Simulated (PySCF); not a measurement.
F3Ge, SMILES [Ge]([F])([F])[F] (connectivity only; charge and spin as stated), charge +1, multiplicity 1. Heavy atoms are numbered as in [F:1][Ge:2]([F:3])[F:4].

Coordinates come from a B3LYP-D3(BJ)/def2-SVP optimisation. The multiplicity is an assumed one; other spin states were not compared. The isomer is the one that the SMILES or the coordinates give; other isomers of the formula were not compared.

Computed with PBE/def2-TZVPD (PySCF).

Mulliken values depend strongly on the basis, most of all with diffuse functions as here. ESP charges are fitted to the potential on shells at 1.4 to 2.0 van der Waals radii. Atomic charges (e), one atom of each kind:

```json
[
 {"atom": "F1", "meta-Löwdin": "-0.31", "Mulliken": "-0.08", "ESP fit": "-0.13", "IAO": "-0.32"},
 {"atom": "Ge2", "meta-Löwdin": "1.92", "Mulliken": "1.23", "ESP fit": "1.38", "IAO": "1.97"}
]
```
